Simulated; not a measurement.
Several starts with the same atoms were relaxed. C2H8Cl2Si2, drawn as C[SiH2][Si](C)(Cl)Cl. Multiplicity 1 throughout.

Atoms are numbered as in this geometry, which each start damages in one way:

```xyz
14

C      1.8864     0.5264    -0.7252
Si     1.0419    -0.9255     0.0875
Si    -0.8847    -0.2447     0.9843
C     -1.9722     0.4649    -0.3560
Cl    -1.8491    -1.8710     1.8824
Cl    -0.4995     1.2258     2.4234
H      1.2326     0.9345    -1.5230
H      2.0795     1.3128     0.0331
H      2.8477     0.1941    -1.1677
H      0.7721    -1.9630    -0.9185
H      1.9072    -1.4704     1.1437
H     -1.4613     1.3298    -0.8267
H     -2.9334     0.7985     0.0860
H     -2.1671    -0.3121    -1.1233
```
Charge 0, spin multiplicity 1.

A. all coordinates scaled by 1.20
B. bond Si2-H10 stretched by 0.9 A
C. positions of Si2 and C4 exchanged
D. all coordinates scaled by 0.85
E. all coordinates scaled by 1.40

Question: Say which proposals end with the intended bond graph after optimisation with B3LYP (VWN5)-D3(BJ)/def2-TZVP, restricted.

Answer: A, B, D, E. The others end as: C → CC[Si]([SiH3])(Cl)Cl.

|  | first stationary point | ΔE (kcal/mol) |
|---|---|---|
| A | minimum | 0.0 |
| B | minimum | 0.0 |
| C | minimum | 11.5 |
| D | minimum | 0.0 |
| E | minimum | 0.0 |

ΔE is the electronic energy of the final structure above the lowest one found. Bonds are judged by distance (1.2 times the sum of covalent radii, 1.32 for bridging hydrogen, 1.5 where pieces are held stiffly; atoms across a flat four-ring of two O, N, S or halogen bridges, and doubly bridged s-block atoms, are not joined). These are local relaxations, not a global search.
